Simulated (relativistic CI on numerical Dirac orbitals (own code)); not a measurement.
## Pu LXXII: sensitivity of the levels to the model

Base calculation: Dirac-Coulomb-Breit CI, separate exchange-only KLI orbitals for each configuration, model QED (radiative potential, 1s self-energy scaled to tabulated hydrogen-like ionisation energies), unscaled Slater integrals.

CI space (outside the closed core [Ne]): 3s2.3p6.3d5, 3s2.3p5.3d6, 3s2.3p4.3d7, 3s.3p6.3d6, 3p6.3d7, 3s.3p5.3d7, 3s2.3p6.3d4.4s, 3s2.3p6.3d4.4p, 3s2.3p4.3d6.4s, 3s2.3p5.3d5.4s, 3s2.3p6.3d4.4f, 3s2.3p6.3d3.4s2, 3s.3p6.3d5.4s. Levels of other configurations are missing.

Variants: (1) Breit term removed; (2) one mean potential for all configurations. Shifts of the energy above 3s2.3p6.3d5 2D_5/2, in eV, for the lowest level and the first level of each name with at least 55 % of one term (blank where a level changes its place among those of its configuration and J or its character, or is not in the variant):

| Level | Base | Δ(1) | Δ(2) |
| --- | --- | --- | --- |
| 3s2.3p6.3d5 2D_5/2 | 0.000 | 0.000 | 0.000 |
| 3s2.3p6.3d5 2D_3/2 | 266.885 | +3.108 | +0.003 |
| 3s2.3p6.3d5 4G_9/2 | 433.765 | +11.701 | +0.102 |
| 3s2.3p6.3d5 2I_13/2 | 436.251 | +16.080 | +0.105 |
| 3s2.3p6.3d5 4D_1/2 | 443.047 | +7.388 | +0.088 |
| 3s2.3p6.3d5 2G_7/2 | 454.599 | +11.589 | +0.082 |
| 3s2.3p6.3d5 4F_5/2 | 458.948 | +8.010 | +0.073 |
| 3s2.3p6.3d5 2P_3/2 | 501.757 | +7.486 | +0.032 |
| 3s2.3p5.3d6 4H°_13/2 | 857.973 | +16.695 | -0.220 |
| 3s2.3p5.3d6 4I°_15/2 | 868.078 | +19.013 | -0.220 |

At this charge energies of transitions that change n are usually good to better than 1 %, and those within a shell (Δn = 0) to a few per cent.

Ionisation energy from one configuration of each of the two ions, the ground ones as tabulated or assumed: base 8714.19 eV; Breit term removed 8719.5 eV. The NIST ASD value (theoretical) is 8710 ± 60 eV.

LS names give the leading component of a level, which can be under half, so a name can repeat, a term be missing and a line seem to break the LS rules.

Cost: 3 timed runs behind this needed 1.7 to 2 s of wall time each, on one thread (processor not recorded).
